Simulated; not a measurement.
All-electron atom: Cf III in [Rn] 5f(up 5, down 5) (spins set by hand, not the high-spin state).

All-electron calculation, non-relativistic Kohn-Sham, PBE, spin-polarised, spherical densities, point nucleus; relativity is left out, which matters for an element this heavy. Program: a radial shooting solver on a logarithmic mesh with Libxc functionals.

Energy parts (eV):
| part | energy |
|---|---|
| total | -811483.44 |
| kinetic | 811330.13 |
| electron-nucleus | -1924441.12 |
| Hartree | 314770.47 |
| exchange-correlation | -13142.91 |

Orbitals (lengths in bohr, moments of r in powers of bohr; <r^-3> diverges for s and p1/2; r(90%) holds 90 % of the orbital's charge):
orbital  occ.  eigenvalue (eV)   <1/r>       <r^4>  <r^-3>  r(90%)
1s          2        -114557.7   97.44   2.540e-07       -  0.0274
2s          2        -20132.63   23.17  0.00003933       -  0.0985
2p          6        -19521.40   23.22  0.00002428   34280  0.0874
3s          2        -5184.428   9.176    0.001240       -   0.232
3p          6        -4881.186   9.145    0.001068    7868   0.224
3d         10        -4314.599   9.104   0.0006723    1442   0.201
4s          2        -1356.187   4.209     0.02286       -   0.478
4p          6        -1212.963   4.137     0.02318    2096   0.481
4d         10        -945.0432   3.996     0.02326   356.0   0.483
4f         14        -571.1886   3.783     0.02164   95.04   0.476
5s          2        -303.3924   1.993      0.3783       -   0.961
5p          6        -245.6753   1.904      0.4492   526.5    1.00
5d         10        -143.5597   1.705      0.6996   75.75    1.12
5f         10         -24.8359   1.225       4.153   11.05    1.72
6s          2         -50.5445  0.8248       10.68       -    2.22
6p          6         -34.9614  0.7251       18.22   74.98    2.54

The highest occupied level is 5f at -24.836 eV. Summed over all electrons, <r^2> = 56.01 bohr^2, which gives a Langevin (diamagnetic) susceptibility term of -44.4 x 10^-6 cm^3/mol. The electron density at the nucleus is 6.808e+05 e/bohr^3. The density falls to 0.001 e/bohr^3 at r = 3.60 bohr.

Cost: the run behind this took 0.26 s of wall time on one thread (processor not recorded).
